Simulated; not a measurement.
Series CdMeX: binding per atom (eV) at several levels, gas phase, relaxed structures. Core potentials for Cd, I in the def2 sets, no spin–orbit coupling. Binding counts from free atoms in the multiplicity of their measured ground term, without zero-point energy. A dash marks a value that wasn't run or was left out as unsound. The structures are stationary points that may keep the symmetry of their start. Correlated methods freeze inner cores and use unrestricted references for open shells.

```json
{"species": "CdMeF (CH3CdF)", "state": "singlet", "geometry": "PBE0-D4/def2-TZVP", "PBE-D4/def2-TZVP": "3.16", "r2SCAN-D4/def2-TZVP": "3.13", "PBE0-D4/def2-SVP": "3.10", "PBE0-D4/def2-TZVP": "3.10", "MP2/def2-TZVP": "3.08", "CCSD(T)/def2-TZVPP": "3.03"}
{"species": "CdMeCl (CH3CdCl)", "state": "singlet", "geometry": "PBE0-D4/def2-TZVP", "PBE-D4/def2-TZVP": "3.03", "r2SCAN-D4/def2-TZVP": "3.03", "PBE0-D4/def2-SVP": "3.03", "PBE0-D4/def2-TZVP": "3.02", "MP2/def2-TZVP": "2.96", "CCSD(T)/def2-TZVPP": "2.93"}
{"species": "CdMeI (CH3CdI)", "state": "singlet", "geometry": "PBE0-D4/def2-TZVP", "PBE-D4/def2-TZVP": "2.90", "r2SCAN-D4/def2-TZVP": "2.90", "PBE0-D4/def2-SVP": "2.90", "PBE0-D4/def2-TZVP": "2.89", "MP2/def2-TZVP": "2.83", "CCSD(T)/def2-TZVPP": "2.81"}
{"species": "CdMeBr (CH3BrCd)", "state": "singlet", "geometry": "PBE0-D4/def2-TZVP", "PBE-D4/def2-TZVP": "2.97", "r2SCAN-D4/def2-TZVP": "2.98", "PBE0-D4/def2-SVP": "2.98", "PBE0-D4/def2-TZVP": "2.96", "MP2/def2-TZVP": "2.90", "CCSD(T)/def2-TZVPP": "2.88"}
{"species": "CdMe(OH) (CH4CdO)", "state": "singlet", "geometry": "r2SCAN-D4/def2-TZVP", "PBE-D4/def2-TZVP": "3.21", "r2SCAN-D4/def2-TZVP": "3.18", "PBE0-D4/def2-SVP": "3.14", "PBE0-D4/def2-TZVP": "3.14", "MP2/def2-TZVP": "3.11", "CCSD(T)/def2-TZVPP": "3.10"}
{"species": "CdMe(CN) (C2H3CdN)", "state": "singlet", "geometry": "PBE-D4/def2-SVP", "PBE-D4/def2-TZVP": "3.86", "r2SCAN-D4/def2-TZVP": "3.74", "PBE0-D4/def2-SVP": "3.77", "PBE0-D4/def2-TZVP": "3.75", "MP2/def2-TZVP": "3.74", "CCSD(T)/def2-TZVPP": "3.64"}
{"species": "CdMe(CCH) (C3H4Cd)", "state": "singlet", "geometry": "PBE0-D4/def2-SVP", "PBE-D4/def2-TZVP": "3.83", "r2SCAN-D4/def2-TZVP": "3.75", "PBE0-D4/def2-SVP": "3.79", "PBE0-D4/def2-TZVP": "3.76", "MP2/def2-TZVP": "3.73", "CCSD(T)/def2-TZVPP": "3.66"}
{"species": "CdMe(NH2) (CH5CdN)", "state": "singlet", "geometry": "PBE-D4/def2-TZVP", "PBE-D4/def2-TZVP": "3.15", "r2SCAN-D4/def2-TZVP": "3.09", "PBE0-D4/def2-SVP": "3.09", "PBE0-D4/def2-TZVP": "3.09", "MP2/def2-TZVP": "3.00", "CCSD(T)/def2-TZVPP": "3.02"}
{"species": "CdMe(SiH3) (CH6CdSi)", "state": "singlet", "geometry": "r2SCAN-D4/def2-TZVP", "PBE-D4/def2-TZVP": "2.93", "r2SCAN-D4/def2-TZVP": "2.95", "PBE0-D4/def2-SVP": "2.93", "PBE0-D4/def2-TZVP": "2.92", "MP2/def2-TZVP": "2.82", "CCSD(T)/def2-TZVPP": "2.88"}
{"species": "CdMe(vinyl) (C3H6Cd)", "state": "singlet", "geometry": "PBE-D4/def2-SVP", "PBE-D4/def2-TZVP": "3.69", "r2SCAN-D4/def2-TZVP": "3.63", "PBE0-D4/def2-SVP": "3.66", "PBE0-D4/def2-TZVP": "3.63", "MP2/def2-TZVP": "–", "CCSD(T)/def2-TZVPP": "–"}
{"species": "CdMe(SeMe) (C2H6CdSe)", "state": "singlet", "geometry": "PBE-D4/def2-SVP", "PBE-D4/def2-TZVP": "3.33", "r2SCAN-D4/def2-TZVP": "3.30", "PBE0-D4/def2-SVP": "3.32", "PBE0-D4/def2-TZVP": "3.30", "MP2/def2-TZVP": "3.20", "CCSD(T)/def2-TZVPP": "–"}
{"species": "CdMe(OMe) (C2H6CdO)", "state": "singlet", "geometry": "PBE0-D4/def2-SVP", "PBE-D4/def2-TZVP": "3.49", "r2SCAN-D4/def2-TZVP": "3.44", "PBE0-D4/def2-SVP": "3.45", "PBE0-D4/def2-TZVP": "3.42", "MP2/def2-TZVP": "–", "CCSD(T)/def2-TZVPP": "–"}
```

Timing: 152 timed runs behind this (inputs of 6 to 10 atoms) took 0.6 s to 6.4 min of wall time each (median 5.5 s), on 4 threads of various AMD EPYC, Arm Neoverse and Intel Xeon processors. Of these: PBE0-D4/def2-SVP single point (12 runs, 6 to 10 atoms), 0.6 to 7.5 s each; PBE-D4/def2-TZVP single point (36 runs, 6 to 10 atoms), 0.7 to 73 s each; PBE0-D4/def2-TZVP relaxation (4 runs, 6 atoms), 2.9 to 39 s each; r2SCAN-D4/def2-TZVP relaxation (2 runs, 7 to 9 atoms), 6 to 11 s each; PBE-D4/def2-TZVP relaxation (8 atoms), 13 s; CCSD(T)/def2-TZVPP single point (10 runs, 6 to 9 atoms), 25 s to 6.4 min each. Launch command: `dft run in.yaml --threads 4 --pin off --events-out ev --progress --plain --max-ram 3916MiB`. Each time covers all that its run computed. The hosts were shared, so the times are rough. The program was a development build.
